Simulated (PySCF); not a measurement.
Species: C₆H₁₁FO.
Numbering: `[F:1][C@@H:2]1[CH2:3][CH2:4][CH2:5][CH2:6][O:7][CH2:8]1`

NICS = −σ at a ghost point: NICS(0) at the centroid of the ring atoms, NICS(1) 1 Å to either side along the normal of their mean plane, zz for the tensor component along that normal. Level: GIAO PBE0/pcSseg-1 (PySCF, non-relativistic, gas phase) on the GFN2-xTB geometry, one conformer.

Ring bond lengths (Å), with Mayer bond orders in brackets: C2–C3 1.529 (1.02), C3–C4 1.531 (1.02), C4–C5 1.526 (1.04), C5–C6 1.529 (1.04), C6–O7 1.416 (0.91), O7–C8 1.399 (0.96), C8–C2 1.542 (0.97).

Task: What do the NICS probes read (ppm)?

Result: 
```tsv
ring	type	NICS(0)	NICS(1), two faces	NICS(1)zz, two faces	rms pucker (Å)	centre to ring atoms, mean (Å)
C2–C3–C4–C5–C6–O7–C8	7-membered ring with O; formal bonds all single	-2.2	-2.4 / -1.7	2.5 / 2.7	0.31	1.61
```

Task: What can be read from them?

Result: 
- C2–C3–C4–C5–C6–O7–C8: mean NICS(1)zz 2.6 ppm, near zero. C2, C3, C4, C5, C6, C8 have four or more neighbours, so the value isn't read as a sign of a π ring current. A hydrogen on C3, outside the ring, lies only 1.24 Å from a NICS(1) probe, which then mostly feels that atom.

Task: What is the mean of the two in-plane components of NICS at the first NICS(1) probe listed for ring C2–C3–C4–C5–C6–O7–C8, 1 Å off the ring?

Result: The isotropic value is a third of the trace: (3 × -2.4 − (2.5))/2 = -4.8 ppm.

Task: What are the shieldings of the ring atoms and their hydrogens in the same run (means over atoms taken as equivalent)?

Result: 
| atoms | environment | σ isotropic (ppm) |
| --- | --- | --- |
| C2 | sp3 C–F carbon | 89.9 |
| C3 | ring CH2 carbon | 154.3 |
| C4 | ring CH2 carbon | 163.3 |
| C5 | ring CH2 carbon | 150.7 |
| C6 | sp3 carbon bound to oxygen | 111.7 |
| O7 | cyclic ether oxygen | 286.1 |
| C8 | sp3 carbon bound to oxygen | 106.4 |
| H on C2 | methine hydrogen | 26.66 |
| H on C3 | methylene hydrogen | 29.51 |
| H on C3 | methylene hydrogen | 30.01 |
| H on C4 | methylene hydrogen | 30.10 |
| H on C4 | methylene hydrogen | 29.69 |
| H on C5 | methylene hydrogen | 30.07 |
| H on C5 | methylene hydrogen | 30.14 |

The list is cut; further classes of hydrogen are left out.

The run took 28 s of wall time on Arm Neoverse V2, one thread, shared host, and the process peaked at 0.86 GiB of memory. This is the whole shielding run at PBE0/pcSseg-1, SCF included.
